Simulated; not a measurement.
Consider the redistribution: `O[SiH2][GeH2][OH]` + `C=C[S][GeH3]` → `O[SiH2][S][GeH3]` + `C=[CH][GeH2][OH]`.

Gas-phase electronic energies from the program, PBE0-D4/def2-TZVP geometries. CCSD(T)/CBS adds triple-zeta CCSD(T) − MP2 to the extrapolated MP2 energy (def2 sets, frozen cores). DFT in def2-TZVPP. For Ge outer-core shells are correlated without core-valence functions, which leaves a few kJ/mol of doubt a bond. Scalar relativity is left out up to krypton. One conformer a species, not always the lowest.

```json
{"level": "B2PLYP", "ΔE (kJ/mol)": "-99.7"}
{"level": "r2SCAN", "ΔE (kJ/mol)": "-97.2"}
{"level": "MP2/def2-TZVPP", "ΔE (kJ/mol)": "-113.2"}
{"level": "CCSD/CBS(def2)", "ΔE (kJ/mol)": "-106.7"}
```

What does CCSD(T)/CBS give? (Estimate.)

The calculation gave: -106.3 kJ/mol. The listed levels differ from it by 6.6, 9.1, -6.9, -0.4 kJ/mol.

Largest T1 diagnostic among the species: 0.012.

The D4 term adds −3.6 kJ/mol with B3LYP and −1.9 kJ/mol with PBE0; it sums over pairs of atoms, weighted by their polarisabilities, and B3LYP, whose exchange is more repulsive, gets the larger term. From PBE to PBE0 (25 % exact exchange), in def2-TZVPP and without D4, ΔE moves by −9.1 kJ/mol.

CCSD(T)/CBS has its own doubt, a few kJ/mol and more with outer-core shells, so smaller differences from it don't rank the levels.

B3LYP here is the variant with VWN-RPA as its local correlation; programs differ in this.

Wall-clock times of runs on species here (10 atoms): PBE0-D4/def2-TZVPP single point (4 runs), 1.6 to 2.6 s each; PBE0-D4/def2-TZVP relaxation (4 runs), 16 to 42 s each; PBE0-D4/def2-TZVP vibrational analysis (3 runs), 80 to 96 s each; CCSD(T)/def2-TZVPP single point (4 runs), 32 s to 2.1 min each. They ran on 4 threads of various Arm Neoverse and Intel Xeon processors. The hosts were shared, and the program was a development build.
